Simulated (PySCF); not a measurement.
Isomers C10H11N:

A. `C=C(C)/C=C\c1ccccn1`
B. `CCCc1cccc(C#N)c1`
C. `C#C/C(C)=C/Cn1cccc1`

Spectrum 1. ¹H NMR (500 MHz, computed): δ 6.58 (m, 2H), 6.47 (m, 2H), 6.22 (t, 1H), 4.58 (d, 2H), 2.58 (s, 1H), 1.92 (s, 3H). ¹³C{¹H} NMR (computed): δ 150.4 (CH), 123.3 (CH), 123.1 (C), 115.5 (CH), 90.5 (C), 85.0 (CH), 52.3 (CH2), 20.3 (CH3).

Spectrum 2. ¹H NMR (500 MHz, computed): δ 7.79 (s, 1H), 7.79 (m, 1H), 7.69 (m, 1H), 7.64 (m, 1H), 2.55 (t, 2H), 1.51 (m, 2H), 1.18 (t, 3H). ¹³C{¹H} NMR (computed): δ 151.4 (C), 139.5 (CH), 137.5 (CH), 136.7 (CH), 134.7 (CH), 124.8 (C), 117.8 (C), 44.2 (CH2), 34.6 (CH2), 17.7 (CH3).

Spectrum 3. ¹H NMR (500 MHz, computed): δ 8.97 (d, 1H), 7.87 (m, 1H), 7.36 (d, 1H), 7.25 (m, 1H), 7.07 (d, 1H), 6.77 (d, 1H), 5.59 (m, 1H), 5.49 (m, 1H), 1.58 (s, 3H). ¹³C{¹H} NMR (computed): δ 165.5 (C), 154.7 (CH), 151.0 (C), 143.4 (CH), 141.2 (CH), 140.3 (CH), 132.6 (CH), 127.4 (CH2), 125.9 (CH), 25.7 (CH3).

- GIAO PBE0/pcSseg-1 shieldings
- GFN2-xTB geometry
- code: PySCF 2.14.0 with density-fitted response routines
- equivalent nuclei averaged, relativity neglected, one computed conformer, in vacuum

Chemical shifts δ = σref − σ; ¹H and ¹³C vs TMS, all at this level. Where no couplings were computed, multiplicities follow the n + 1 count of equivalent neighbours, and m marks all less simple cases (inequivalent or close neighbours, rings, F or P nearby). Shifts are as computed. Against solution values, carbons near 30 ppm lie about +3 ppm off and those near 130 ppm about +5 ppm. Of 1211 compounds with measured shifts, 218 miss one by over three times the rms of a fit or turn the order of signals round; such compounds aren't used in these exercises.

Match each spectrum to its structure.

## Answers

1–C, 2–B, 3–A.

- Spectrum 1 (C): 8 ¹³C signals; δC 150.4 is an alkene CH; δC 123.1 is a fully substituted alkene carbon.
- Spectrum 2 (B): 10 ¹³C signals; δC 139.5 is an aromatic CH; δC 137.5 is an aromatic CH.
- Spectrum 3 (A): 10 ¹³C signals; δC 154.7 is an aromatic CH next to a ring nitrogen; δC 151.0 is a fully substituted alkene carbon.

Timing: 3 timed runs behind this (PBE0/pcSseg-1 NMR shielding; inputs of 22 atoms) needed 57 s to 2.8 min of wall time each, on one thread of Arm Neoverse V2 or Intel Xeon at 2.5 GHz (where recorded). Some hosts were shared with other jobs.
